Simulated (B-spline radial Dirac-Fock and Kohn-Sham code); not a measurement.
# Scattering functions of At¹⁶⁺

System: astatine as At¹⁶⁺ in the configuration [Xe] 4f14 5d1.

These are calculated numbers from an atomic code on a B-spline grid; the model is Dirac-Fock densities. f₀ is the Fourier transform of the spherical electron density, S the Waller-Hartree incoherent function, and s = sin θ/λ. The electron scattering factor follows from the Mott-Bethe formula f_e = 0.023934 Å⁻¹·(Z − f₀)/s².

```
s (Å⁻¹)      f₀       S  f_e (Å)
      0  69.000   0.000        –
   0.05  68.754   0.218  155.528
    0.1  68.029   0.852   40.618
   0.15  66.856   1.843   19.300
    0.2  65.286   3.112   11.796
   0.25  63.384   4.570    8.278
    0.3  61.221   6.137    6.324
   0.35  58.873   7.752    5.105
    0.4  56.412   9.374    4.276
   0.45  53.903  10.981    3.675
    0.5  51.402  12.561    3.217
    0.6  46.589  15.624    2.554
    0.7  42.191  18.516    2.091
    0.8  38.280  21.181    1.747
    0.9  34.836  23.591    1.482
      1  31.801  25.768    1.273
    1.1  29.118  27.762    1.105
    1.2  26.740  29.624    0.968
    1.4  22.787  33.067    0.760
    1.6  19.781  36.224    0.610
    1.8  17.562  39.140    0.498
      2  15.934  41.825    0.413
    2.5  13.210  47.399    0.275
      3  11.051  51.381    0.197
    3.5   9.082  54.246    0.148
      4   7.474  56.441    0.116
      5   5.540  59.660    0.076
      6   4.641  61.889    0.053
```

f₀ starts at the number of electrons, 69, and has fallen to half at s ≈ 0.91 Å⁻¹. The sum of ⟨r²⟩ over the electrons is 13.38 bohr². For an ion f_e diverges as s goes to zero, because of the net charge.
